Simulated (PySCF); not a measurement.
Isomers of [C7H16OP]+.

All values: PBE0/pcSseg-1 (PySCF) at GFN2-xTB geometries, gas phase, one conformer each.

Problem. Rank by LUMO energy, highest first.
A. `[CH3:1][CH2:2][P+:3]1([CH3:4])[CH2:5][CH2:6][O:7][CH2:8][CH2:9]1` (charge +1) with C1–C2–P3–C4 58°, C2–P3–C5–C6 165°, P3–C5–C6–O7 4°, C5–C6–O7–C8 -76°, C6–O7–C8–C9 76°
B. `[CH2:1]=[CH:2][CH2:3][P@H+:4]([CH3:5])[CH2:6][CH2:7][CH2:8][OH:9]` (charge +1) with C1–C2–C3–P4 80°, C2–C3–P4–C5 -174°, C3–P4–C6–C7 -158°, P4–C6–C7–C8 -43°, C6–C7–C8–O9 56°
C. `[CH3:1][CH:2]([CH3:3])[PH+:4]1[CH2:5][CH2:6][O:7][CH2:8][CH2:9]1` (charge +1) with C1–C2–P4–C5 180°, C2–P4–C5–C6 -177°, P4–C5–C6–O7 -2°, C5–C6–O7–C8 76°, C6–O7–C8–C9 -77°
D. `[CH3:1]/[CH:2]=[CH:3]/[P@@H+:4]([CH3:5])[CH2:6][CH2:7][O:8][CH3:9]` (charge +1) with C2–C3–P4–C5 121°, C3–P4–C6–C7 61°, P4–C6–C7–O8 22°, C6–C7–O8–C9 -176°

Solution. A (-3.20 eV), C (-3.52 eV), B (-3.92 eV), D (-4.67 eV).

Problem. Rank by HOMO energy, highest first.
A. `[CH3:1][CH:2]([CH3:3])[PH+:4]1[CH2:5][CH2:6][O:7][CH2:8][CH2:9]1` (charge +1) with C1–C2–P4–C5 180°, C2–P4–C5–C6 -177°, P4–C5–C6–O7 -2°, C5–C6–O7–C8 76°, C6–O7–C8–C9 -77°
B. `[CH3:1][CH2:2][P+:3]1([CH3:4])[CH2:5][CH2:6][O:7][CH2:8][CH2:9]1` (charge +1) with C1–C2–P3–C4 58°, C2–P3–C5–C6 165°, P3–C5–C6–O7 4°, C5–C6–O7–C8 -76°, C6–O7–C8–C9 76°
C. `[CH3:1]/[CH:2]=[CH:3]/[P@@H+:4]([CH3:5])[CH2:6][CH2:7][O:8][CH3:9]` (charge +1) with C2–C3–P4–C5 121°, C3–P4–C6–C7 61°, P4–C6–C7–O8 22°, C6–C7–O8–C9 -176°
D. `[CH2:1]=[CH:2][CH2:3][P@H+:4]([CH3:5])[CH2:6][CH2:7][CH2:8][OH:9]` (charge +1) with C1–C2–C3–P4 80°, C2–C3–P4–C5 -174°, C3–P4–C6–C7 -158°, P4–C6–C7–C8 -43°, C6–C7–C8–O9 56°
E. `[CH3:1][CH2:2][CH2:3][PH+:4]1[CH2:5][CH2:6][O:7][CH2:8][CH2:9]1` (charge +1) with C1–C2–C3–P4 -56°, C2–C3–P4–C5 -171°, C3–P4–C5–C6 170°, P4–C5–C6–O7 -58°, C5–C6–O7–C8 72°, C6–O7–C8–C9 -72°

Solution. D (-11.36 eV), C (-11.57 eV), E (-11.86 eV), B (-12.04 eV), A (-12.20 eV).

All values together:

| SMILES | HOMO (eV) | LUMO (eV) | lowest IAO charge (e) | highest IAO charge (e) | lowest Hirshfeld charge (e) | highest Hirshfeld charge (e) |
| --- | --- | --- | --- | --- | --- | --- |
| C/C=C/[P@@H+](C)CCOC | -11.57 | -4.67 | -0.653 (C) | +1.105 (P) | -0.135 (C) | +0.448 (P) |
| CC[P+]1(C)CCOCC1 | -12.04 | -3.20 | -0.636 (C) | +1.203 (P) | -0.128 (C) | +0.472 (P) |
| C=CC[P@H+](C)CCCO | -11.36 | -3.92 | -0.631 (C) | +1.084 (P) | -0.151 (O) | +0.444 (P) |
| C/C=C/[P@@H+](C)CCCO | -11.80 | -4.64 | -0.655 (C) | +1.089 (P) | -0.161 (O) | +0.440 (P) |
| CCC[PH+]1CCOCC1 | -11.86 | -3.80 | -0.489 (C) | +1.043 (P) | -0.124 (O) | +0.461 (P) |
| CC(C)[PH+]1CCOCC1 | -12.20 | -3.52 | -0.490 (C) | +1.055 (P) | -0.118 (O) | +0.450 (P) |
| CO[C@@H]1CC[C@H](C)[P@@H+]1C | -11.83 | -3.95 | -0.626 (C) | +1.014 (P) | -0.118 (C) | +0.463 (P) |

Conformers: `[CH3:1]/[CH:2]=[CH:3]/[P@@H+:4]([CH3:5])[CH2:6][CH2:7][O:8][CH3:9]` (charge +1) with C2–C3–P4–C5 121°, C3–P4–C6–C7 61°, P4–C6–C7–O8 22°, C6–C7–O8–C9 -176°; `[CH3:1][CH2:2][P+:3]1([CH3:4])[CH2:5][CH2:6][O:7][CH2:8][CH2:9]1` (charge +1) with C1–C2–P3–C4 58°, C2–P3–C5–C6 165°, P3–C5–C6–O7 4°, C5–C6–O7–C8 -76°, C6–O7–C8–C9 76°; `[CH2:1]=[CH:2][CH2:3][P@H+:4]([CH3:5])[CH2:6][CH2:7][CH2:8][OH:9]` (charge +1) with C1–C2–C3–P4 80°, C2–C3–P4–C5 -174°, C3–P4–C6–C7 -158°, P4–C6–C7–C8 -43°, C6–C7–C8–O9 56°; `[CH3:1]/[CH:2]=[CH:3]/[P@@H+:4]([CH3:5])[CH2:6][CH2:7][CH2:8][OH:9]` (charge +1) with C2–C3–P4–C5 110°, C3–P4–C6–C7 61°, P4–C6–C7–C8 46°, C6–C7–C8–O9 -57°, C7–C8–O9–H -91°; `[CH3:1][CH2:2][CH2:3][PH+:4]1[CH2:5][CH2:6][O:7][CH2:8][CH2:9]1` (charge +1) with C1–C2–C3–P4 -56°, C2–C3–P4–C5 -171°, C3–P4–C5–C6 170°, P4–C5–C6–O7 -58°, C5–C6–O7–C8 72°, C6–O7–C8–C9 -72°; `[CH3:1][CH:2]([CH3:3])[PH+:4]1[CH2:5][CH2:6][O:7][CH2:8][CH2:9]1` (charge +1) with C1–C2–P4–C5 180°, C2–P4–C5–C6 -177°, P4–C5–C6–O7 -2°, C5–C6–O7–C8 76°, C6–O7–C8–C9 -77°; `[CH3:1][O:2][C@@H:3]1[CH2:4][CH2:5][C@H:6]([CH3:7])[P@@H+:8]1[CH3:9]` (charge +1) with C1–O2–C3–C4 -78°, O2–C3–C4–C5 -68°, C3–C4–C5–C6 -53°, C4–C5–C6–C7 162°, C5–C6–P8–C9 107°.

Cost: 7 timed runs behind this (PBE0/pcSseg-1 NMR shielding; inputs of 25 atoms) took 52 s to 3.2 min of wall time each (median 72 s), on one thread of various Arm Neoverse and Intel Xeon processors (where recorded). Some hosts were shared, so the times are rough.
